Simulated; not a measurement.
Consider the redistribution: `BOC(C)C` + `CB(C)CS` → `CC(C)OBS` + `CB(C)C`.

Isolated molecules relaxed with PBE0-D4/def2-TZVP; ΔE leaves out vibrations. CBS: MP2 limit from def2 TZ/QZ plus the TZ coupled-cluster correction, frozen cores. DFT in def2-TZVPP. B3LYP here is the variant with VWN-RPA as its local correlation; programs differ in this. One conformer a species, not always the lowest. Close contacts that the SMILES don't draw, and that count in the energies: S···B 2.35 Å in `CB(C)CS`.

```csv
level,ΔE (kJ/mol)
PBE-D4,-117.7
r2SCAN-D4,-125.4
PBE0-D4,-121.2
ωB97M-V,-120.3
B2PLYP,-124.2
B3LYP,-128.5
SCS-MP2/def2-QZVPP,-116.9
MP2/CBS(def2),-116.5
```

Task: What does CCSD(T)/CBS give? (Estimate.)

Result: The calculation gave: -118.4 kJ/mol. The listed levels differ from it by 0.7, -7.0, -2.8, -1.9, -5.8, -10.1, 1.5, 1.9 kJ/mol.

Largest T1 diagnostic among the species: 0.012.

The D4 term adds +6.9 kJ/mol with B3LYP and +3.4 kJ/mol with PBE0; it sums over pairs of atoms, weighted by their polarisabilities, and B3LYP, whose exchange is more repulsive, gets the larger term. In def2-TZVPP, CCSD(T) changes the Hartree–Fock value by +18.7 kJ/mol (the triples alone add +3.7 kJ/mol) and MP2 changes it by +20.6 kJ/mol.

CCSD(T)/CBS has its own doubt, a few kJ/mol and more with outer-core shells, so smaller differences from it don't rank the levels.

Wall-clock times of runs on species here: CCSD(T)/def2-TZVPP single point (4 runs), 26 s to 3.6 min each. They ran on 2 to 4 threads of various AMD EPYC, Arm Neoverse and Intel Xeon processors (where recorded), plus one NVIDIA H100 GPU for one of the runs. Some shared hosts and GPUs; development build.
